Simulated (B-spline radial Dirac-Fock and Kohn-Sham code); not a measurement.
How the binding energies of No¹⁹⁺ add up

System: the No¹⁹⁺ ion, [Xe] 4f14 5d10 5f3 6s2; nuclear rms radius 5.8989 fm (A = 259).

Level of theory: relaxed Dirac-Fock hole states (ΔSCF) with Breit and QED corrections and a finite nucleus; an atomic code on a B-spline grid. No correlation. Energies are counted from the vacuum level.

All terms are in eV, carry their sign (relaxation lowers the binding energy) and add up to the binding energy; ⟨r⟩ is the mean radius of the orbital in the initial state.

```
subshell  −ε (Koopmans)  relaxation    Breit      QED  binding energy  ⟨r⟩ (bohr)
       K       150821.2     -106.80  -693.49  -372.07        149648.8       0.012
      L1        29899.1      -60.16   -91.38   -66.08         29681.4       0.048
      L2        28933.3      -66.95  -151.68    -8.95         28705.8       0.038
      L3        22442.0      -58.32   -73.51    -9.40         22300.8       0.050
      M1         8202.0      -31.08   -19.04   -15.41          8136.4       0.125
      M2         7757.9      -33.00   -31.80    -2.55          7690.6       0.117
      M3         6208.9      -28.37   -14.47    -2.64          6163.4       0.138
      M4         5527.2      -32.45   -13.52     0.99          5482.2       0.118
      M5         5236.4      -31.02    -9.03     0.31          5196.7       0.124
      N1         2569.1      -11.76    -4.78    -4.25          2548.3       0.270
      N2         2360.6      -12.07    -8.04    -0.59          2339.9       0.266
      N3         1930.1       -9.85    -3.17    -0.65          1916.4       0.304
      N4         1604.6      -10.34    -2.60     0.31          1592.0       0.297
      N5         1528.6       -9.73    -1.46     0.14          1517.5       0.308
      N6         1099.6      -10.98    -0.41     0.32          1088.6       0.290
      N7         1078.5      -10.64     0.11     0.24          1068.2       0.295
      O1          926.0       -2.80    -1.30    -1.18           920.7       0.541
      O2          834.6       -2.72    -2.10    -0.13           829.6       0.555
      O3          716.3       -2.00    -0.77    -0.15           713.4       0.624
      O4          576.9       -1.81    -0.53     0.10           574.7       0.661
      O5          558.1       -1.62    -0.26     0.06           556.3       0.682
    O6,7          399.7       -1.13     0.07     0.07           398.7       0.776
      P1          420.1       -0.43    -0.43    -0.39           418.8       1.007
```

For the deepest level, K (1s), the Breit terms make up -0.463 % of the binding energy, QED -0.249 % and orbital relaxation -0.071 %.

Going to the tabulated ground configuration of the next ion removes an electron from O6,7 (5f), computed at 398.7 eV. NIST lists 422 ± 21 eV as the ionisation energy of this species (theoretical), +23.27 eV from the computed value. Where a p, d or f shell is open in either ion the computed value averages over both j values and all terms, while the table refers to the lowest levels; that difference holds spin-orbit splitting (largest in heavy or highly charged ions), term energies where several electrons share open shells, and correlation, and it can reach 10 % or more.
